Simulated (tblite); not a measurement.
C7H10OSi.
Structure used (GFN2-xTB), in Å, numbered top down from 1:
```xyz
19
C7H10OSi angstrom
C      3.8265    0.6677   -0.0497
C      2.8148   -0.0545   -0.5082
O      1.5367    0.1884   -0.1444
C      0.5554   -0.6029   -0.6568
C     -0.7356   -0.4424   -0.3649
C     -1.8866   -1.2747   -0.8877
Si    -3.1262   -0.2088    0.1249
C     -1.4164    0.5256    0.4976
C     -0.9022    1.5161    1.2208
H      4.8336    0.4571   -0.3528
H      3.6655    1.4811    0.6339
H      2.9620   -0.8797   -1.2008
H      0.8815   -1.3919   -1.3314
H     -1.8055   -2.3257   -0.6129
H     -1.9772   -1.2326   -1.9725
H     -4.0494    0.6090   -0.6610
H     -3.8173   -0.8972    1.2147
H     -1.5271    2.1614    1.8166
H      0.1578    1.7130    1.2422
```

Computed with GFN2-xTB (tblite): harmonic, unscaled wavenumbers at the GFN2-xTB geometry, gas phase. The method is semi-empirical: single wavenumbers can be off by several per cent or more. Modes of hydrogen on silicon can be 10 to 20 % off. One conformer, not necessarily the lowest.

Harmonic wavenumbers (cm⁻¹): 40.3, 93.5, 94.0, 101.8, 237.9, 251.7, 274.1, 331.7, 333.8, 386.0, 443.2, 505.9, 529.2, 588.9, 615.7, 661.2, 671.1, 680.8, 743.6, 746.0, 785.2, 817.6, 835.1, 858.7, 887.5, 931.2, 992.9, 1064.8, 1097.5, 1121.6, 1163.2, 1185.1, 1213.6, 1298.7, 1329.2, 1378.8, 1406.5, 1462.4, 1663.2, 1687.3, 1694.0, 2257.8, 2266.1, 2975.4, 2982.4, 2994.8, 2996.0, 3083.7, 3107.7, 3135.0, 3174.8.

A = 3816, B = 665.7, C = 572.6 MHz; mass 138.050 u (most abundant isotopes); point group Cs, symmetry number 1.

Q: What is the zero-point energy?

A: Half the sum of the wavenumbers: 31089 cm⁻¹ = 371.91 kJ/mol.

Q: Give the ideal-gas entropy at 500 K and 1 bar in the rigid-rotor, harmonic-oscillator model (classical rotation).

A: Translation 181.06, rotation 131.05, vibration 220.87: S = 533.0 J/(mol K).

Q: And Cp and H(500 K) − H(0)?

A: Cp = 253.85 J/(mol K), of which vibrations give 220.60 (their classical limit is 51 R = 424.0); H(500 K) − H(0) = 74.20 kJ/mol without the zero-point energy, 57.57 from vibrations.

Q: What must be added to the electronic energy to get the Gibbs energy at 500 K and 1 bar?

A: ZPE + [H(500 K) − H(0)] − T·S = 371.91 + 74.20 − 266.49 = 179.62 kJ/mol.

Q: Which modes carry the vibrational entropy at 500 K?

A: 40.3 cm⁻¹: 26.23; 93.5 cm⁻¹: 19.26; 94.0 cm⁻¹: 19.21; 101.8 cm⁻¹: 18.55; 237.9 cm⁻¹: 11.63; 251.7 cm⁻¹: 11.18 J/(mol K); the other 45 give 114.82 together.

Hindered rotation and anharmonicity are outside this model. Other conformers, if any are populated, would add a mixing term that is left out.

The GFN2-xTB harmonic vibrations run behind this (19 atoms in its input) needed 1.3 s on one thread of Arm Neoverse N1. The host was shared, so the time is rough.
